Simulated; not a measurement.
Program: an electronic-structure code.

Input file:

```yaml
accuracy: low
crystal:
  lattice:
    - [8.650826, 0.0, 0.0]
    - [0.0, 8.650826, 0.0]
    - [0.0, 0.0, 8.650826]
  atoms:
    - { symbol: O, position: [0.48634797, 0.15655887, 0.3664001] }
    - { symbol: C, position: [0.36014215, 0.19204273, 0.3378468] }
    - { symbol: S, position: [0.18802814, 0.24392388, 0.30368458] }
    - { symbol: O, position: [0.54168147, 0.57059366, 0.32836752] }
    - { symbol: C, position: [0.60557848, 0.52077399, 0.43560037] }
    - { symbol: S, position: [0.68525627, 0.45715696, 0.58184272] }
    - { symbol: O, position: [0.47796887, 0.83666704, 0.54758589] }
    - { symbol: C, position: [0.34196584, 0.83717997, 0.53562272] }
    - { symbol: S, position: [0.16379398, 0.83594491, 0.50984928] }
    - { symbol: O, position: [0.94969861, 0.89473642, 0.05711321] }
    - { symbol: C, position: [0.86629454, 0.89342238, 0.16427469] }
    - { symbol: S, position: [0.74571803, 0.90902331, 0.29043472] }
    - { symbol: O, position: [0.59099807, 0.39842685, 0.97983776] }
    - { symbol: C, position: [0.51373805, 0.51092413, 0.96624716] }
    - { symbol: S, position: [0.39997442, 0.64673468, 0.94081141] }
    - { symbol: O, position: [0.29201974, 0.42003123, 0.59249096] }
    - { symbol: C, position: [0.18822521, 0.45564338, 0.66970993] }
    - { symbol: S, position: [0.04553582, 0.50379014, 0.770895] }
basis:
  ecutwfc: 500.0
kpoints:
  mp_grid: { grid: [1, 1, 1] }
hamiltonian:
  xc: r2scan
  dispersion: d3bj
scf:
  occupations: { method: fermi_dirac, width: 0.05 }
  lower_state_search: "off"
  max_iter: 88
md:
  timestep: 1
  n_steps: 25
  ensemble: nvt_nose_hoover
  temperature: 100000.0
  initial_velocities: maxwell_boltzmann
  seed: 141754
  nose_hoover: { tau: 100.0, chain_length: 5 }
```

Launched with:

```bash
$ dft run input.yaml --threads 2 --pin off --max-ram 5120MiB --backend cpu --events-out ev --progress --plain --runs-dir out
```

Is this a sound run?

The starting temperature is far beyond what bonds survive. The program accepted the input, but its numbers aren't properties of this system. The run was cut off at its time limit.

```
md step     0: t =     0.00 fs  T = 100000.0 K  F+E_penalty+E_count = -10350.21051986 eV  E_kin = 219.741998 eV  conserved = -10130.46852168 eV  (11 SCF iters)
[... lines left out ...]
Error: SIGTERM received: cancelled by the caller after 1 completed SCF iterations
```

The r2SCAN-D3(BJ) dynamics run behind this (18 atoms in its input) was stopped at its time limit after 4 min of wall time on 2 threads of Intel Xeon 6975P-C (Granite Rapids), with a peak memory of 1.1 GiB. The host was shared with other jobs. The program was a development build.
